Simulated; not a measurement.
Reactions of C3H8F2OSi (`CCO[Si](C)(F)F`).

Isolated molecules relaxed with PBE0-D4/def2-TZVP; ΔE leaves out vibrations. CCSD(T)/CBS adds triple-zeta CCSD(T) − MP2 to the extrapolated MP2 energy (def2 sets, frozen cores). This one scheme is used for every species, atoms too. Functionals use def2-TZVPP. Open shells (•) are unrestricted, without spin–orbit coupling. Spin–orbit coupling would lower the free atoms: a little for C, F, O, Si. Each species was taken in one conformer, which may not be the lowest.

```
                                         reaction  MP2/CBS(def2) (eV)  ωB97M-V (eV)  CCSD(T)/CBS(def2) (eV)
       `CCO[Si](C)(F)F` → `CC[O]`• + `C[Si](F)F`•                6.11          5.64                    5.76
`CCO[Si](C)(F)F` + H–F → `C[Si](F)(F)F` + ethanol               -0.33         -0.37                   -0.35
 `CCO[Si](C)(F)F` + HCl → `CCO[Si](C)(F)Cl` + H–F                0.42          0.51                    0.49
 `CCO[Si](C)(F)F` → 3 C• + 2 F• + 8 H• + O• + Si•               65.54         64.24                   64.25
   `CCO[Si](C)(F)F` → `C[SiH](F)F` + acetaldehyde                2.24          2.16                    2.17
```

Largest T1 diagnostic: 0.018, for `CC[O]`•.

Wall-clock times of runs on species here: PBE0-D4/def2-TZVP vibrational analysis (8 runs), 1.2 s to 2.1 min each. They ran on 2 to 4 threads of AMD EPYC 7R13 or Arm Neoverse V1 (where recorded). Some shared hosts; development build.
